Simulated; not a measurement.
Reactions of H₃ISn, SMILES `[SnH3][I]`.

Computed with an electronic-structure code on PBE0-D4/def2-TZVP structures; ΔE is electronic, products minus reactants. CCSD(T)/CBS is the MP2 limit (def2-TZVPP, def2-QZVPP) plus CCSD(T) − MP2 in def2-TZVPP, frozen cores. This one scheme is used for every species. Elements past krypton have def2 core potentials. For Ge, I, Se, Sn outer-core shells are correlated without core-valence functions, which leaves a few kJ/mol of doubt a bond. Scalar relativity is left out up to krypton. Each species was taken in one conformer, which may not be the lowest. Close contacts that the SMILES don't draw, and that count in the energies: Sn···O 2.65 Å in `CC(=O)[O][SnH3]`.

Problem. Order these by ΔE at CCSD(T)/CBS, lowest first. (Best estimate.)
A. `[SnH3][I]` + `F[SiH2]I` → `[I][SnH2][I]` + `F[SiH3]`
B. `[SnH3][I]` + fluoromethane → `F[CH2][SnH3]` + HI
C. `[SnH3][I]` + acetic acid → `CC(=O)[O][SnH3]` + HI
D. `[SnH3][I]` + `C[SeH]` → `C[Se][SnH3]` + HI
E. `[SnH3][I]` + `C[O][Ge]([F])([F])[SeH]` → `[F][SnH2][I]` + `C[O][GeH]([F])[SeH]`
F. `[SnH3][I]` + `FCC1=CC1` → `F[CH2][SnH3]` + `IC1=CC1`
G. `[SnH3][I]` + `OCS` → `SC[O][SnH3]` + HI
H. `[SnH3][I]` + H₂ → `[SnH4]` + HI

Solution. A (-31.2 kJ/mol), E (+9.5 kJ/mol), D (+38.6 kJ/mol), C (+67.0 kJ/mol), G (+77.7 kJ/mol), H (+100.5 kJ/mol), B (+154.3 kJ/mol), F (+172.5 kJ/mol).

Largest T1 diagnostic: 0.016, for `CC(=O)[O][SnH3]`.

Wall-clock times of runs on species here (2 to 11 atoms): PBE0-D4/def2-TZVPP single point (20 runs), 0.05 to 6.5 s each on 2 to 4 threads, plus one NVIDIA H100 GPU for one of the runs; PBE0-D4/def2-TZVP vibrational analysis (17 runs), 0.15 s to 2.5 min each on 2 to 4 threads. They ran on various AMD EPYC, Arm Neoverse and Intel Xeon processors (where recorded). Some hosts and some GPUs were shared, so the times are rough. The program was a development build.
